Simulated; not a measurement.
Minus the highest occupied eigenvalue as an estimate of the ionisation energy, Er20+ to Er39+. The LB94 potential has the -1/r tail that LDA and GGA lack but no energy functional. Method: non-relativistic Kohn-Sham, LB94 model potential, spin-polarised, spherical densities, point nucleus; open shells are filled with parallel spins first (spin-orbit coupling, left out, can overturn this in heavy ions); relativity is left out, which matters for an element this heavy; computed with a radial shooting solver on a logarithmic mesh with Libxc functionals.

species,configuration,HOMO,-e(HOMO) (eV),<r> (bohr),"IE, NIST (eV)",kind
Er20+,[Kr] 4d10 4f2,4f up,525.41,0.531,520,theory
Er21+,[Kr] 4d10 4f1,4f up,566.90,0.521,555,theory
Er22+,[Kr] 4d10,4d,773.88,0.523,770,theory
Er23+,[Kr] 4d9,4d down,816.08,0.518,810,theory
Er24+,[Kr] 4d8,4d down,858.91,0.513,853,theory
Er25+,[Kr] 4d7,4d down,902.35,0.508,899,theory
Er26+,[Kr] 4d6,4d down,946.41,0.502,943,theory
Er27+,[Kr] 4d5,4d up,997.59,0.498,989,theory
Er28+,[Kr] 4d4,4d up,1043.1,0.494,1046,theory
Er29+,[Kr] 4d3,4d up,1089.1,0.489,1092,theory
Er30+,[Kr] 4d2,4d up,1135.8,0.484,1142,theory
Er31+,[Kr] 4d1,4d up,1183.1,0.480,1188,theory
Er32+,[Kr],4p,1360.2,0.484,1370,theory
Er33+,[Ar] 3d10 4s2 4p5,4p down,1407.8,0.480,1416,theory
Er34+,[Ar] 3d10 4s2 4p4,4p down,1455.8,0.477,1468,theory
Er35+,[Ar] 3d10 4s2 4p3,4p up,1508.7,0.475,1516,theory
Er36+,[Ar] 3d10 4s2 4p2,4p up,1557.6,0.471,1625,theory
Er37+,[Ar] 3d10 4s2 4p1,4p up,1607.0,0.467,1678,theory
Er38+,[Ar] 3d10 4s2,4s,1729.5,0.467,1803,theory
Er39+,[Ar] 3d10 4s1,4s up,1780.8,0.464,1858.5,semi-emp.

Reference values: NIST Atomic Spectra Database (exp. = measured, semi-emp. = semi-empirical, theory = theoretical value adopted there). Relativity is left out here, which matters for elements this heavy. Open shells are spherical and high-spin; term and fine-structure splittings are not resolved. For the highly charged ions the gap to NIST does not measure LB94 alone. Relativity, which these runs lack, binds the s electron of Er39+ more strongly by about 42 eV (Dirac minus Schroedinger energy of a one-electron ion with the same level; inner penetration adds to it), while NIST minus -e(HOMO) is 77.745 eV. Steps in the NIST column where removal passes from j = l + 1/2 to j = l - 1/2 have no counterpart in these runs.

Run times: 20 timed runs behind this took 0.11 to 0.2 s of wall time each (median 0.13 s), on one thread (processor not recorded).
